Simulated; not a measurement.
Correlation energies from several functionals, in hartree. Species: Kr8+ [Ar] 3d10; Tl3+ [Xe] 4f14 5d10; H 1s1; Mc [Rn] 5f14 6d10 7s2 7p3. All-electron calculation, non-relativistic Kohn-Sham, exchange-only B88, spin-polarised, spherical densities, point nucleus. Program: a radial shooting solver on a logarithmic mesh with Libxc functionals. Every spin shell is full or empty, so the densities are truly spherical. Functionals are evaluated on that one density, not self-consistently.

| functional | Kr8+ | Tl3+ | H | Mc |
|---|---|---|---|---|
| PW92 | -2.8293 | -8.3059 | -0.021969 | -12.515 |
| VWN5 | -2.8425 | -8.3399 | -0.021929 | -12.562 |
| PZ | -2.8276 | -8.3127 | -0.022110 | -12.532 |
| Wigner | -1.5270 | -4.2506 | 0 | -6.1762 |
| Chachiyo | -2.7938 | -8.2171 | -0.021996 | -12.392 |
| PBE | -1.4732 | -4.8921 | -0.0056752 | -7.6150 |
| LYP | -1.4454 | -4.3061 | 0 | -6.3885 |
| P86 | -1.6880 | -5.4867 | -0.0023473 | -8.5129 |
| AM05 | -2.6195 | -7.8338 | -0.019187 | -11.882 |
| OP (B88) | -1.4292 | -4.2385 | 0 | -6.3036 |
| revTPSS | -1.4926 | -4.9274 | 0 | -7.6597 |
| SCAN | -1.4533 | -4.9028 | 0 | -7.6669 |
| r2SCAN | -1.4642 | -4.9166 | 0 | -7.6688 |
| B95 | -1.8248 | -6.0827 | 0 | -9.5371 |
| Tao-Mo | -1.4113 | -4.7847 | 0 | -7.4816 |

Time and hardware: 4 timed runs behind this took 0.08 to 0.46 s of wall time each, on one thread (processor not recorded).
